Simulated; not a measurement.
`C[CH2][GeH2][CH3]` + `O=CO` → `[CH3][GeH2][C](=O)O` + `CC`  (formal exchange of groups at a Ge–C bond)

Gas-phase electronic energies from the program, PBE0-D4/def2-TZVP geometries. CCSD(T)/CBS adds triple-zeta CCSD(T) − MP2 to the extrapolated MP2 energy (def2 sets, frozen cores). This one scheme is used for every species. DFT in def2-TZVPP. For Ge outer-core shells are correlated without core-valence functions, which leaves a few kJ/mol of doubt a bond. Scalar relativity is left out up to krypton. Each species was taken in one conformer, which may not be the lowest.

```csv
level,ΔE (kcal/mol)
ωB97X-V,-1.3
MP2/CBS(def2),0.3
```

(1) What does CCSD(T)/CBS give? (Best estimate.)

Largest T1 diagnostic among the species: 0.016.

Answers

(1) Computed: -0.3 kcal/mol. The listed levels differ from it by -1.0, 0.6 kcal/mol.

From PBE to PBE0 (25 % exact exchange), in def2-TZVPP and without D4, ΔE moves by +1.0 kcal/mol.

CCSD(T)/CBS has its own doubt, a few kJ/mol and more with outer-core shells, so smaller differences from it don't rank the levels.

Wall times of runs on species here (5 to 14 atoms): PBE0-D4/def2-TZVPP single point (4 runs), 0.65 to 4 s each; PBE0-D4/def2-TZVP vibrational analysis (3 runs), 20 s to 2.5 min each. They ran on 2 to 4 threads of AMD EPYC or Arm Neoverse V1 (where recorded). Some hosts were shared, and the program was a development build.
